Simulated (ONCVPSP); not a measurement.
u(r) = r·R(r): atom against pseudo-atom (francium)

Columns: radius, all-electron u(r) and pseudo u(r) of the 6p shell (level -12.24 eV) of francium in the configuration [Xe] 4f14 5d10 6s2 6p6 7s1; PBEsol, scalar-relativistic, ONCV scheme, ONCVPSP 4.0.1.

| r (bohr) | all-electron | pseudo |
| --- | --- | --- |
| 0.143 | -0.1421 | 0.0082 |
| 0.285 | 0.2539 | 0.0319 |
| 0.428 | -0.0013 | 0.0696 |
| 0.570 | -0.3172 | 0.1201 |
| 0.713 | -0.3823 | 0.1843 |
| 0.855 | -0.2446 | 0.2602 |
| 0.998 | -0.0165 | 0.3451 |
| 1.140 | 0.2175 | 0.4316 |
| 1.283 | 0.4194 | 0.5151 |
| 1.425 | 0.5721 | 0.5912 |
| 1.568 | 0.6776 | 0.6587 |
| 1.710 | 0.7405 | 0.7131 |
| 1.853 | 0.7692 | 0.7496 |
| 1.995 | 0.7715 | 0.7627 |
| 2.138 | 0.7543 | 0.7523 |
| 2.280 | 0.7237 | 0.7236 |
| 2.423 | 0.6840 | 0.6840 |
| 2.565 | 0.6392 | 0.6392 |
| 2.708 | 0.5915 | 0.5915 |
| 2.850 | 0.5435 | 0.5435 |
| 2.992 | 0.4963 | 0.4963 |
| 3.135 | 0.4505 | 0.4505 |
| 3.278 | 0.4072 | 0.4072 |
| 3.420 | 0.3670 | 0.3670 |
| 3.563 | 0.3295 | 0.3295 |
| 3.705 | 0.2953 | 0.2953 |

(1) How many radial nodes do the two functions have?

(2) At about which radius was the pseudo-wave matched?

(3) Is the pseudo-wave norm-conserving?

Results:

(1) The all-electron 6p function has n − l − 1 = 4 (the table is too coarse to show those close to the nucleus); the pseudo-wave has 0, since the states of the same l below it are removed with the core.

(2) 2.40 bohr, where the columns begin to agree (steps of 0.14 bohr).

(3) Yes: the ONCV scheme keeps the norm inside the radius equal to the all-electron one, which fixes the energy derivative of the logarithmic derivative at the level.

The ONCVPSP run behind this needed 7.2 s (wall time) on one thread (processor not recorded).
